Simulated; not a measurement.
The same molecule with X = B, Al, Ga, In. PBE0-D4/def2-TZVP geometries, multiplicity 1. Each molecule was computed in one conformer, which needn't be the lowest.

Elements past krypton have def2 core potentials. Scalar relativity is left out up to krypton.

```
 X              molecule  mean X–Cl bond length / Å  mean X–S bond length / Å  HOMO energy (PBE0/def2-TZVPP) / eV  HOMO–LUMO gap (PBE/def2-TZVPP) / eV  HOMO–LUMO gap (B3LYP/def2-TZVPP) / eV
 B           `CSB(Cl)Cl`                      1.750                     1.776                               -7.75                                 4.57                                   6.23
Ga  `C[S][Ga]([Cl])[Cl]`                      2.128                     2.168                               -7.69                                 4.20                                   5.77
In  `C[S][In]([Cl])[Cl]`                      2.312                     2.348                               -7.64                                 3.32                                   4.84
```

Give the row for X = Al, `C[S][Al]([Cl])[Cl]`. (Best estimate.)

The program gave:
```json
{"X": "Al", "molecule": "`C[S][Al]([Cl])[Cl]`", "mean X–Cl bond length / Å": "2.082", "mean X–S bond length / Å": "2.148", "HOMO energy (PBE0/def2-TZVPP) / eV": "-7.59", "HOMO–LUMO gap (PBE/def2-TZVPP) / eV": "4.68", "HOMO–LUMO gap (B3LYP/def2-TZVPP) / eV": "6.21"}
```

From B to In the mean X–Cl bond length rises at each step, by 0.562 Å in all; the mean X–S bond length rises at each step, by 0.572 Å in all; the HOMO energy (PBE0/def2-TZVPP) isn't monotonic: highest at Al, lowest at B; the HOMO–LUMO gap (PBE/def2-TZVPP) isn't monotonic: highest at Al, lowest at In; the HOMO–LUMO gap (B3LYP/def2-TZVPP) falls at each step, by 1.39 eV in all. Bonds lengthen as the atom grows down the group.

B3LYP here is the variant with VWN-RPA as its local correlation; programs differ in this.

Positive LUMOs are unbound, so they and the gaps depend on the basis.

Wall-clock times of runs on species here (8 atoms): PBE0-D4/def2-TZVPP single point (4 runs), 2.9 to 17 s each; PBE0-D4/def2-TZVP relaxation (4 runs), 24 to 99 s each; PBE0-D4/def2-TZVP vibrational analysis (4 runs), 97 s to 4.3 min each. They ran on 4 threads of various AMD EPYC and Arm Neoverse processors. The hosts were shared, and the program was a development build.
